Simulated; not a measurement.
The gradient vanishes at this geometry of [diphosphane]+ (point group C2v).

```xyz
6

P     -1.0635     0.0000    -0.3570
P      1.0635     0.0000    -0.3570
H     -1.4615     1.1516     0.3720
H     -1.4614    -1.1517     0.3720
H      1.4615    -1.1516     0.3720
H      1.4614     1.1517     0.3720
```
Charge +1, spin multiplicity 2.

Problem. Is this stationary point a minimum or a saddle point for PBE/def2-TZVP, unrestricted? Give the evidence from the Hessian.

Solution. First-order saddle, 435i cm⁻¹. Harmonic wavenumbers (cm⁻¹): 435i, 153, 496, 519, 563, 764 (the lowest ones). The lowest imaginary mode moves mainly H4, H3, H6, H5. Stepping along it and relaxing lowers the energy by 8.26 kJ/mol: the bonds are kept (that point against this one: P–P 2.17 against 2.13 Å; sorted bond angles differing by up to 15°; H–P–P–H torsions 19/116° against 0/115°), and the point group is then Cs (first-order saddle, 75i cm⁻¹). Further pushes lead 0.10 kJ/mol lower still, to a minimum (same bonds; C1). Another start of this set ends 38.59 kJ/mol lower than the final point (same bonds; that end against the final point: sorted bond angles differing by up to 18°; H–P–P–H torsions 74/180° against 1/39/97/136°; C2h). At the final point <S²> = 0.75.
